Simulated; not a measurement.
Total energies of GaMe2(AsH2) (C₂H₈AsGa) from the program at PBE0-D4/def2-TZVP, gas phase (1 Eh = 27.2114 eV = 2625.5 kJ/mol). The reference geometry is relaxed at PBE-D4/def2-SVP.

```xyz
12

Ga   -0.1596    0.0598   -0.0044
C     0.7089    0.1679    1.7798
H     0.0388    0.6878    2.4960
H     1.6783    0.7032    1.7475
H     0.8789   -0.8526    2.1815
C     0.6727    0.8695   -1.6162
H     0.0961    0.6863   -2.5428
H     1.7007    0.4716   -1.7485
H     0.7676    1.9665   -1.4682
As   -2.3943   -0.9375   -0.1698
H    -1.9834   -1.7293   -1.4256
H    -2.0046   -2.0931    0.7708
```

```csv
state,geometry,energy (Eh)
charge 0 singlet,reference,-4241.18306
charge 1 doublet,reference,-4240.86663
free Ga atom (doublet),–,-1924.55212
free C atom (triplet),–,-37.80537
free H atom (doublet),–,-0.50104
free As atom (quartet),–,-2235.53903
```

Work out the vertical ionisation energy to the doublet.

E(charge 1 doublet) − E(charge 0 singlet) = -4240.86663 − (-4241.18306) = 0.31643 Eh = 8.61 eV. For comparison, −ε of the highest occupied level is 6.70 eV at this level, 1.91 eV less.

What is the binding energy per atom against free atoms?

Atoms: 1 × (-1924.55212) + 2 × (-37.80537) + 8 × (-0.50104) + 1 × (-2235.53903) = -4239.71021 Eh. Binding: -4239.71021 − (-4241.18306) = 1.47285 Eh = 40.08 eV, or 3.34 eV for each of 12 atoms (no zero-point energy, no counterpoise term).

Run times: of two timed runs behind this (PBE0-D4/def2-TZVP single point; inputs of 12 atoms), the shorter took 4.6 s of wall time and the longer 12 s, on 2 threads of AMD EPYC 7R13. Launch command: `dft run in.yaml --threads 2 --pin off --events-out ev --progress --plain --max-ram 22528MiB --backend cpu`. The hosts were shared with other jobs. The program was a development build.
